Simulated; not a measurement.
Reactions of C2H3BClFS (`C=C(F)B(S)Cl`).

Program: an electronic-structure code. Geometries: PBE0-D4/def2-TZVP. ΔE: electronic, gas phase. CBS: MP2 limit from def2 TZ/QZ plus the TZ coupled-cluster correction, frozen cores. This one scheme is used for every species. Functionals use def2-TZVPP. For Se outer-core shells are correlated without core-valence functions, which leaves a few kJ/mol of doubt a bond. Scalar relativity is left out up to krypton. One conformer a species, not always the lowest.

| reaction | PBE-D4 (eV) | ωB97M-V (eV) | PBE0-D4 (eV) |
| --- | --- | --- | --- |
| `C=C(F)B(S)Cl` + `[SiH3]S` → `C=C(F)S[SiH3]` + `SBCl` | 0.51 | 0.56 | 0.55 |
| `C=C(F)B(S)Cl` + H₂ → `SBCl` + `C=CF` | 0.00 | -0.08 | -0.06 |
| `C=C(F)B(S)Cl` + H₂Se → `C=C(F)[SeH]` + `SBCl` | 0.56 | 0.60 | 0.60 |
| `C=C(F)B(S)Cl` + `CC(C)O[SiH3]` → `CC(C)OB(S)Cl` + `C=C(F)[SiH3]` | -0.27 | -0.26 | -0.25 |

Task: Give the CCSD(T)/CBS values in the same order. (Best estimate.)

Result: the program gave: 0.57, -0.07, 0.60, -0.23 eV.

Largest T1 diagnostic: 0.013, for `C=C(F)B(S)Cl`.

Wall-clock times of runs on species here: PBE0-D4/def2-TZVP vibrational analysis (8 runs), 0.15 s to 4.1 min each. They ran on 2 to 4 threads of AMD EPYC 7R13 or Arm Neoverse V2 (where recorded). Some shared hosts; development build.
